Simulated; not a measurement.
Born–Oppenheimer molecular dynamics of C2H9NSi2 (14 atoms, charge 0, multiplicity 1). It starts from a relaxed structure.

The calculation used RKS B3LYP-D4/STO-3G.

```
ensemble                      : NVE (Milne-controlled integrator)
time step                     : 0.25 fs
steps asked                   : 400
starting velocities drawn for : 400 K
seed                          : 356766
```

Frames 2.5 fs apart, positions in Å, forces in eV/Å.

Velocities at 5.0 fs (Å/ps):

```
C 5.95 -2.25 6.70
Si 1.68 3.71 0.43
Si -1.74 -4.11 0.47
C -2.14 3.12 -0.97
N 1.63 0.46 -4.51
H -3.22 -22.60 -2.43
H 14.73 5.61 -13.80
H 3.90 14.76 15.94
H -20.84 4.88 -8.25
H -19.06 -9.65 -10.79
H 0.76 -16.38 12.34
H -9.92 5.03 -18.47
H -17.62 -3.67 -6.80
H -15.08 16.26 1.61
```

```xyz
14
Properties=species:S:1:pos:R:3:forces:R:3 time_fs=5.0 energy_less_start_eV=0.263 T=231
C -1.094 -1.536 0.175 0.03 -0.79 0.44
Si -0.358 0.213 0.114 -0.70 -1.12 -0.47
Si 1.416 0.331 1.481 -0.59 0.61 0.95
C 0.110 0.617 -1.661 0.04 -0.32 -1.16
N -0.241 1.621 -2.444 -0.84 0.18 0.39
H -1.990 -1.736 -0.446 0.58 0.38 -0.16
H -1.400 -1.854 1.187 0.04 0.60 0.10
H -0.311 -2.273 -0.065 -0.17 0.08 -0.48
H -1.444 1.105 0.396 -0.07 0.49 0.34
H 1.859 1.725 1.392 0.25 -0.61 0.23
H 2.433 -0.635 1.164 0.21 0.09 -0.21
H 0.962 0.024 2.853 0.31 0.31 -0.66
H 0.701 -0.106 -2.268 0.41 -0.08 0.69
H -0.963 2.213 -1.880 0.50 0.19 -0.01
14
Properties=species:S:1:pos:R:3:forces:R:3 time_fs=7.5 energy_less_start_eV=0.380 T=155
C -1.080 -1.542 0.191 -0.51 0.39 -1.30
Si -0.355 0.222 0.115 -1.72 -0.73 -0.50
Si 1.411 0.321 1.483 -0.16 -0.09 -0.27
C 0.104 0.624 -1.666 -0.12 -0.40 -0.80
N -0.239 1.623 -2.454 -1.52 0.89 0.71
H -1.972 -1.778 -0.450 0.97 0.58 0.26
H -1.369 -1.828 1.175 -0.47 0.09 1.57
H -0.296 -2.243 -0.043 0.58 -0.65 -0.63
H -1.489 1.125 0.384 0.75 -0.12 0.21
H 1.823 1.689 1.373 0.62 0.15 0.24
H 2.438 -0.670 1.190 -0.12 0.43 -0.15
H 0.944 0.044 2.798 -0.07 0.05 0.61
H 0.671 -0.118 -2.265 0.55 -0.13 0.53
H -0.974 2.250 -1.884 1.22 -0.47 -0.48
14
Properties=species:S:1:pos:R:3:forces:R:3 time_fs=10.0 energy_less_start_eV=0.288 T=214
C -1.067 -1.548 0.202 1.02 0.15 0.48
Si -0.355 0.228 0.114 -1.86 -0.62 -0.64
Si 1.406 0.311 1.484 -0.04 -0.26 -0.79
C 0.099 0.629 -1.675 -0.21 -0.33 -0.35
N -0.244 1.629 -2.461 -0.33 -0.03 -0.07
H -1.905 -1.788 -0.445 -0.38 0.27 -0.35
H -1.360 -1.793 1.238 -0.02 0.15 -0.19
H -0.255 -2.244 -0.054 -0.10 -0.08 -0.03
H -1.494 1.141 0.385 0.88 -0.28 0.21
H 1.823 1.660 1.367 0.77 0.56 0.22
H 2.437 -0.680 1.206 -0.17 0.40 -0.13
H 0.922 0.067 2.777 -0.24 -0.10 1.20
H 0.672 -0.138 -2.231 0.45 -0.02 0.20
H -0.921 2.266 -1.910 0.24 0.18 0.25
14
Properties=species:S:1:pos:R:3:forces:R:3 time_fs=12.5 energy_less_start_eV=0.256 T=235
C -1.050 -1.552 0.215 1.63 0.05 1.25
Si -0.360 0.233 0.113 -0.99 -0.95 -0.83
Si 1.401 0.301 1.484 -0.45 0.65 0.32
C 0.092 0.632 -1.686 -0.07 -0.42 0.08
N -0.250 1.634 -2.469 0.88 -1.00 -0.80
H -1.858 -1.782 -0.457 -0.92 0.08 -0.38
H -1.353 -1.750 1.293 0.27 -0.01 -1.47
H -0.219 -2.252 -0.067 -0.66 0.39 0.51
H -1.450 1.143 0.400 0.19 0.14 0.34
H 1.867 1.660 1.375 0.47 -0.03 0.23
H 2.427 -0.668 1.214 0.11 -0.02 -0.16
H 0.889 0.086 2.817 0.19 0.01 0.09
H 0.699 -0.157 -2.185 0.07 0.28 -0.09
H -0.855 2.293 -1.921 -0.74 0.82 0.91
14
Properties=species:S:1:pos:R:3:forces:R:3 time_fs=15.0 energy_less_start_eV=0.238 T=247
C -1.026 -1.556 0.233 -0.09 0.82 -1.19
Si -0.366 0.236 0.109 0.07 -1.23 -0.92
Si 1.394 0.292 1.485 -0.49 1.55 1.25
C 0.085 0.633 -1.697 0.07 -0.49 0.66
N -0.252 1.636 -2.479 0.21 0.26 0.05
H -1.855 -1.768 -0.485 0.30 0.26 0.80
H -1.334 -1.709 1.274 -0.14 -0.46 -0.14
H -0.216 -2.241 -0.052 -0.01 -0.13 0.41
H -1.395 1.154 0.435 -0.54 0.57 0.45
H 1.937 1.657 1.397 0.02 -0.69 0.20
H 2.424 -0.657 1.212 0.25 -0.34 -0.14
H 0.867 0.104 2.865 0.55 0.04 -0.90
H 0.730 -0.160 -2.144 -0.25 0.38 -0.40
H -0.821 2.358 -1.889 0.05 -0.54 -0.12
14
Properties=species:S:1:pos:R:3:forces:R:3 time_fs=17.5 energy_less_start_eV=0.274 T=224
C -1.001 -1.555 0.245 -0.85 1.62 -2.29
Si -0.372 0.237 0.103 0.24 -0.63 -0.53
Si 1.387 0.286 1.488 0.24 1.36 0.89
C 0.077 0.632 -1.704 -0.02 -0.11 0.86
N -0.254 1.639 -2.490 0.02 0.86 0.75
H -1.840 -1.740 -0.472 0.47 0.06 0.78
H -1.324 -1.695 1.249 -0.53 -0.62 1.28
H -0.213 -2.238 -0.015 0.65 -0.65 0.05
H -1.367 1.194 0.494 -0.32 0.14 0.18
H 2.011 1.617 1.429 -0.21 -0.58 0.09
H 2.432 -0.665 1.203 -0.12 -0.22 -0.01
H 0.875 0.124 2.864 0.41 -0.09 -0.68
H 0.748 -0.143 -2.128 -0.26 0.08 -0.63
H -0.789 2.394 -1.860 0.26 -1.21 -0.75
14
Properties=species:S:1:pos:R:3:forces:R:3 time_fs=20.0 energy_less_start_eV=0.230 T=252
C -0.981 -1.548 0.248 0.16 0.65 0.67
Si -0.378 0.236 0.097 0.09 0.40 0.20
Si 1.380 0.283 1.493 1.04 0.46 -0.45
C 0.070 0.631 -1.707 -0.05 0.36 0.34
N -0.255 1.645 -2.497 0.85 -0.39 0.43
H -1.806 -1.711 -0.420 -0.74 -0.46 -0.59
H -1.339 -1.714 1.281 0.15 -0.12 -0.34
H -0.179 -2.268 0.027 -0.14 0.11 0.01
H -1.355 1.241 0.564 0.24 -0.63 -0.32
H 2.073 1.546 1.467 -0.07 0.20 -0.05
H 2.433 -0.684 1.194 -0.54 0.00 0.13
H 0.906 0.138 2.828 -0.12 -0.31 0.52
H 0.751 -0.121 -2.147 -0.24 -0.20 -0.53
H -0.747 2.368 -1.869 -0.63 -0.07 -0.01
14
Properties=species:S:1:pos:R:3:forces:R:3 time_fs=22.5 energy_less_start_eV=0.360 T=168
C -0.960 -1.537 0.253 -0.29 -0.65 1.57
Si -0.384 0.237 0.090 0.42 0.84 0.68
Si 1.376 0.281 1.497 1.15 -0.01 -1.04
C 0.063 0.630 -1.709 0.20 0.30 -0.46
N -0.253 1.649 -2.503 1.21 -1.23 0.15
H -1.807 -1.707 -0.395 -0.40 -0.52 -0.65
H -1.346 -1.740 1.300 0.56 0.36 -1.10
H -0.152 -2.291 0.070 -0.67 0.72 -0.15
H -1.333 1.253 0.615 0.24 -0.79 -0.57
H 2.131 1.486 1.502 0.07 0.73 -0.14
H 2.405 -0.706 1.191 -0.52 -0.09 0.11
H 0.931 0.135 2.820 -0.41 -0.38 1.06
H 0.739 -0.108 -2.195 -0.38 -0.16 -0.06
H -0.741 2.338 -1.879 -1.18 0.90 0.58
14
Properties=species:S:1:pos:R:3:forces:R:3 time_fs=25.0 energy_less_start_eV=0.298 T=208
C -0.941 -1.529 0.265 -2.09 -0.67 -0.61
Si -0.389 0.238 0.085 1.19 0.41 0.58
Si 1.373 0.279 1.499 0.76 0.39 0.14
C 0.057 0.632 -1.712 0.30 -0.06 -0.70
N -0.246 1.649 -2.507 -0.16 0.36 1.20
H -1.825 -1.732 -0.404 1.08 -0.11 0.35
H -1.325 -1.747 1.264 0.04 0.31 0.39
H -0.158 -2.278 0.102 0.10 0.18 -0.47
H -1.299 1.223 0.635 -0.39 -0.18 -0.40
H 2.191 1.464 1.529 -0.22 0.36 -0.18
H 2.347 -0.734 1.195 -0.12 -0.40 -0.02
H 0.935 0.110 2.865 -0.14 -0.19 -0.06
H 0.705 -0.106 -2.247 -0.31 -0.13 0.36
H -0.796 2.348 -1.865 -0.03 -0.27 -0.57
14
Properties=species:S:1:pos:R:3:forces:R:3 time_fs=27.5 energy_less_start_eV=0.367 T=163
C -0.931 -1.524 0.274 -1.88 -0.20 -1.45
Si -0.391 0.241 0.082 1.78 -0.20 0.25
Si 1.373 0.278 1.501 0.59 0.65 1.12
C 0.052 0.633 -1.719 0.03 -0.19 -0.37
N -0.240 1.650 -2.507 -1.05 1.17 1.23
H -1.790 -1.765 -0.398 0.68 0.04 0.20
H -1.302 -1.737 1.251 -0.39 0.10 1.43
H -0.158 -2.254 0.108 0.78 -0.32 -0.49
H -1.289 1.182 0.631 -1.02 0.53 -0.08
H 2.238 1.463 1.545 -0.57 -0.24 -0.20
H 2.281 -0.785 1.197 0.11 -0.41 -0.10
H 0.930 0.074 2.909 0.12 0.08 -1.04
H 0.654 -0.113 -2.280 0.08 -0.29 0.40
H -0.856 2.348 -1.879 0.74 -0.72 -0.90
14
Properties=species:S:1:pos:R:3:forces:R:3 time_fs=30.0 energy_less_start_eV=0.268 T=227
C -0.931 -1.520 0.277 0.14 -0.79 0.87
Si -0.389 0.243 0.079 1.24 0.16 0.37
Si 1.373 0.279 1.505 0.65 0.01 0.73
C 0.048 0.633 -1.728 -0.26 -0.22 0.01
N -0.237 1.656 -2.502 -0.37 0.13 -0.13
H -1.722 -1.798 -0.385 -1.05 -0.23 -0.81
H -1.295 -1.720 1.306 0.19 0.21 -0.38
H -0.120 -2.243 0.088 0.05 0.32 0.05
H -1.334 1.168 0.621 -0.64 0.29 -0.23
H 2.253 1.451 1.549 -0.46 -0.29 -0.19
H 2.219 -0.858 1.195 -0.02 0.13 -0.04
H 0.930 0.043 2.896 0.03 0.20 -0.78
H 0.607 -0.136 -2.290 0.40 -0.27 0.29
H -0.878 2.312 -1.940 0.09 0.35 0.23
14
Properties=species:S:1:pos:R:3:forces:R:3 time_fs=32.5 energy_less_start_eV=0.321 T=193
C -0.930 -1.520 0.284 0.33 -1.17 0.62
Si -0.385 0.246 0.076 0.02 0.89 0.66
Si 1.376 0.279 1.511 0.48 -0.90 -0.67
C 0.042 0.632 -1.737 -0.26 -0.48 0.28
N -0.237 1.662 -2.497 0.36 -0.80 -1.20
H -1.703 -1.841 -0.410 -0.63 0.09 -0.08
H -1.280 -1.691 1.344 0.33 0.02 -1.20
H -0.078 -2.215 0.071 -0.48 0.54 0.46
H -1.414 1.169 0.595 0.32 -0.37 -0.54
H 2.242 1.424 1.543 0.07 0.20 -0.12
H 2.157 -0.923 1.190 -0.07 0.63 0.02
H 0.931 0.022 2.841 -0.35 0.13 0.47
H 0.583 -0.173 -2.282 0.38 0.17 0.25
H -0.896 2.296 -1.988 -0.49 1.07 1.05
```

Of the whole run (100 fs, mean temperature of the second half 208 K): The conserved energy stayed within 0.0014 meV per atom of its start (net change -0.00029 meV per atom), so the integration is sound. The temperature averaged 0.52 of the 400 K drawn at the start: a run that starts near a minimum puts about half its kinetic energy into the potential. A run of 0.1 ps of so small a system gives no equilibrium averages. Limits of this set-up: minimal basis.

Run time: 5.3 min on 1 thread of AMD EPYC 9R45 96-Core Processor (Zen 5), on a shared host, peak memory 0.12 GiB.
